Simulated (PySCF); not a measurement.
The aim was a calculation of H3Si (SMILES [SiH3]), doublet, geometry from GFN2-xTB with MP2/def2-SVP in PySCF.

Input for PySCF:
```python
from pyscf import gto, scf, mp

mol = gto.M(
    atom='''
Si    0.00172380    0.00046639    0.05606838
H    -0.01025152    1.41163100   -0.27334508
H     1.21691602   -0.70748096   -0.29344641
H    -1.23079768   -0.71067955   -0.21816587
H    -1.23079768   -0.71067955   -0.21816587
''',
    basis='def2-svp',
    spin=1,
    verbose=4,
)

mf = scf.UHF(mol)
mf.kernel()

pt = mp.MP2(mf)
pt.kernel()
print('E(MP2) = %.10f' % pt.e_tot)
```

Output, abridged:

```
Traceback (most recent call last):
  File "input.py", line 3, in <module>
  File "site-packages/pyscf/gto/mole.py", line 119, in M
  File "site-packages/pyscf/gto/mole.py", line 2604, in build
  File "site-packages/pyscf/gto/mole.py", line 2392, in nelec
RuntimeError: Electron number 18 and spin 1 are not consistent
Note mol.spin = 2S = Nalpha - Nbeta, not 2S+1
```

Question: What went wrong, and how is it mended?

Answer: The line of atom 4 was pasted twice. The program stops before any SCF cycle: `RuntimeError: Electron number 18 and spin 1 are not consistent`. Mend: delete the second copy.
```diff
-H    -1.23079768   -0.71067955   -0.21816587
```
The mended run converges to -290.63387 Eh.
